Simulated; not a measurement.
B3LYP has the VWN-RPA correlation part, as in Gaussian. 

Species: adamantane-like cage (HSi)3(but-3-enylSi)O6 (charge 0, multiplicity 1).

Calculation: B3LYP-D3(BJ)/def2-SVP.

Input:
```yaml
crystal:
  periodic: [false, false, false]
  atoms:
    - { symbol: Si, position_ang: [0.211166, -0.571227, -0.351753] }
    - { symbol: Si, position_ang: [0.102806, -2.60802, -2.368262] }
    - { symbol: Si, position_ang: [-1.856989, -0.527494, -2.342969] }
    - { symbol: Si, position_ang: [-1.881119, -2.536992, -0.311822] }
    - { symbol: O, position_ang: [1.026967, -1.621313, -1.380731] }
    - { symbol: O, position_ang: [-0.804467, 0.320454, -1.356971] }
    - { symbol: O, position_ang: [-0.826964, -1.554509, 0.538576] }
    - { symbol: O, position_ang: [-2.746605, -1.507499, -1.313243] }
    - { symbol: O, position_ang: [-0.91637, -3.449318, -1.336224] }
    - { symbol: O, position_ang: [-0.893959, -1.573202, -3.232607] }
    - { symbol: H, position_ang: [0.905252, -3.483364, -3.225099] }
    - { symbol: H, position_ang: [-2.693045, 0.336476, -3.179121] }
    - { symbol: H, position_ang: [-2.737031, -3.354449, 0.550631] }
    - { symbol: C, position_ang: [1.290342, 0.483871, 0.700705] }
    - { symbol: C, position_ang: [0.485286, 1.48081, 1.562152] }
    - { symbol: C, position_ang: [1.36809, 2.340036, 2.42147] }
    - { symbol: C, position_ang: [1.453222, 3.670388, 2.347878] }
    - { symbol: H, position_ang: [1.994702, 1.022677, 0.044633] }
    - { symbol: H, position_ang: [1.901329, -0.180384, 1.336342] }
    - { symbol: H, position_ang: [-0.136487, 2.116661, 0.911215] }
    - { symbol: H, position_ang: [-0.211531, 0.911611, 2.203546] }
    - { symbol: H, position_ang: [1.992875, 1.803836, 3.148368] }
    - { symbol: H, position_ang: [2.122577, 4.239143, 2.998653] }
    - { symbol: H, position_ang: [0.849754, 4.241811, 1.634532] }
basis:
  gaussian: { orbitals: def2-svp }
hamiltonian:
  xc: b3lyp
  dispersion: d3bj
output:
  orbitals: { seedname: orb }
  forces: true
magnetization:
  spin_polarized: false
```

Output:

```
Functional definition: B3LYP
2524 factors; integrals over basis functions are off by at most 1.3e-3 eV
mean field evaluation 1: about -48069.1967 eV, gradient 1.2e2 eV
mean field evaluation 2: about -48039.4183 eV, gradient 1.8e2 eV
mean field evaluation 4: about -48097.0028 eV, gradient 5.9e0 eV
mean field evaluation 8: about -48097.3003 eV, gradient 6.6e-1 eV
mean field evaluation 16: about -48097.3014 eV, gradient 2.3e-4 eV
mean field -48097.30136411 eV, -1767.5432236093 hartree, gradient 2.4e-5 eV, S^2 0.000000; 0 other end points of the search recorded, 0 dependent functions left out
reference -48097.30175352 eV, -1767.5432379199 hartree; 69, 69 occupied and 193, 193 virtual orbitals, 2524 factors
Total energy: -48098.93583914 eV, -1767.6032894586 hartree
Atom 0 at     0.211166    -0.571227    -0.351753 Å, force     0.003179     0.003605     0.001288 eV/Å
Atom 1 at     0.102806    -2.608020    -2.368262 Å, force    -0.000006    -0.000287    -0.001037 eV/Å
Atom 2 at    -1.856989    -0.527494    -2.342969 Å, force    -0.000923     0.001942     0.000537 eV/Å
Atom 3 at    -1.881119    -2.536992    -0.311822 Å, force    -0.000011     0.000413     0.001569 eV/Å
Atom 4 at     1.026967    -1.621313    -1.380731 Å, force     0.000774    -0.000268     0.001686 eV/Å
Atom 5 at    -0.804467     0.320454    -1.356971 Å, force     0.001016     0.000154    -0.002322 eV/Å
Atom 6 at    -0.826964    -1.554509     0.538576 Å, force    -0.001387    -0.000458     0.001402 eV/Å
Atom 7 at    -2.746605    -1.507499    -1.313243 Å, force    -0.001787    -0.000427    -0.000525 eV/Å
Atom 8 at    -0.916370    -3.449318    -1.336224 Å, force     0.000164    -0.001682    -0.000368 eV/Å
Atom 9 at    -0.893959    -1.573202    -3.232607 Å, force     0.000229    -0.000851    -0.001875 eV/Å
Atom 10 at     0.905252    -3.483364    -3.225099 Å, force     0.000822    -0.000974    -0.000010 eV/Å
Atom 11 at    -2.693045     0.336476    -3.179121 Å, force    -0.000522     0.000133    -0.001220 eV/Å
Atom 12 at    -2.737031    -3.354449     0.550631 Å, force    -0.000854    -0.000030     0.000842 eV/Å
Atom 13 at     1.290342     0.483871     0.700705 Å, force    -0.003021    -0.001831    -0.000812 eV/Å
Atom 14 at     0.485286     1.480810     1.562152 Å, force     0.002189     0.000051    -0.000610 eV/Å
Atom 15 at     1.368090     2.340036     2.421470 Å, force    -0.002391    -0.006241     0.001565 eV/Å
Atom 16 at     1.453222     3.670388     2.347878 Å, force    -0.006852     0.001951     0.001251 eV/Å
Atom 17 at     1.994702     1.022677     0.044633 Å, force    -0.001005     0.001294    -0.000683 eV/Å
Atom 18 at     1.901329    -0.180384     1.336342 Å, force     0.002829     0.000150    -0.001455 eV/Å
Atom 19 at    -0.136487     2.116661     0.911215 Å, force    -0.000683     0.000694     0.000585 eV/Å
Atom 20 at    -0.211531     0.911611     2.203546 Å, force    -0.000607    -0.000364     0.000756 eV/Å
Atom 21 at     1.992875     1.803836     3.148368 Å, force     0.002585     0.000110    -0.000352 eV/Å
Atom 22 at     2.122577     4.239143     2.998653 Å, force     0.004965     0.003221     0.002899 eV/Å
Atom 23 at     0.849754     4.241811     1.634532 Å, force     0.001298    -0.000306    -0.003112 eV/Å
Dipole moment:     0.115257     0.093704     0.124130 e Å
```
